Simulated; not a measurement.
The structure below was handed to an optimiser as a first guess. W(O)F4 (intended: bonds W1–O2, W1–F3, W1–F4, W1–F5, W1–F6), bond W1-F6 stretched by 0.5 A.

```xyz
6

W      0.1685    -0.0079     0.0817
O      1.2982    -0.6507     1.1342
F     -1.0668     0.6949    -1.0691
F      0.0940     1.7175     0.8004
F      1.1206    -0.2590    -1.5087
F     -1.6145    -1.4946     0.5614
```
Charge 0, spin multiplicity 3.

Task: Describe the outcome of relaxing it with PBE0/def2-TZVP with def2 ECPs, unrestricted.

Result: After 29 energy evaluations the energy has fallen by 303.0 kJ/mol and the intended bonds are there. The end point (C2): minimum.

Final geometry:
```xyz
6

W     -0.0107     0.0158    -0.0591
O      0.3121    -0.4544     1.7159
F     -1.4438     0.9611    -0.7273
F      0.6740     1.6235     0.6375
F      1.0335    -0.3641    -1.5285
F     -0.5652    -1.7816    -0.0386
```

Another start of this set ends 7.08 kJ/mol lower at this level (same bonds; that end against this one: sorted bond angles differing by up to 28°; C2v). At the end point <S²> = 2.01. Spin–orbit coupling is left out, which matters for heavy atoms. The multiplicity was held at 3; other spin states were not compared, and one may lie lower. Bonds are judged by distance (1.2 times the sum of covalent radii, 1.32 for bridging hydrogen, 1.5 where pieces are held stiffly; atoms across a flat four-ring of two O, N, S or halogen bridges, and doubly bridged s-block atoms, are not joined).
